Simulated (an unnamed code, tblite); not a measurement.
Cost and result up the ladder for WS2(NMe2)2 (C4H12N2S2W) (21 atoms). Charge 0, multiplicity 1. Geometry: PBE-D4/def2-SVP.

```xyz
21

W    -0.467    1.245    0.163
S    -2.177    1.719    1.407
S     0.397    2.991   -0.784
N    -1.022   -0.013   -1.229
C    -0.587   -0.020   -2.620
C    -1.891   -1.137   -0.897
H    -0.001   -0.939   -2.854
H     0.040    0.863   -2.836
H    -1.469   -0.003   -3.303
H    -2.212   -1.090    0.162
H    -2.808   -1.125   -1.531
H    -1.371   -2.110   -1.063
N     0.891    0.378    1.276
C     2.263    0.242    0.800
C     0.664   -0.274    2.558
H     2.977    0.683    1.535
H     2.402    0.767   -0.165
H     2.536   -0.830    0.659
H    -0.374   -0.114    2.900
H     0.851   -1.372    2.491
H     1.358    0.136    3.330
```

The unnamed code on 2 threads of AMD EPYC 7R13 on a shared host and a share (18 GiB) of an NVIDIA H100 80GB HBM3; xTB runs through tblite. Times are rough, summed over both states, and most runs start from the orbitals of an earlier one. PBE0-D4/def2-TZVP serves as the yardstick here, not as an exact answer. The other state is a triplet.

In the def2 sets W takes a core potential; there is no spin–orbit coupling. The xTB rows come from tblite.

xTB has no spin-polarisation term.

```
                          level  functions  wall time  vertical triplet (eV)  difference from PBE0-D4/def2-TZVP (eV)
                       GFN2-xTB         63          -                   2.02                                   -0.37
                       GFN1-xTB         75          -                   2.66                                    0.28
 PBE-D4/def2-TZVP (with forces)        372       13 s                   2.35                                   -0.03
            r2SCAN-D4/def2-TZVP        372       18 s                   2.35                                   -0.03
PBE0-D4/def2-TZVP (with forces)        372       32 s                   2.38                                    0.00
```
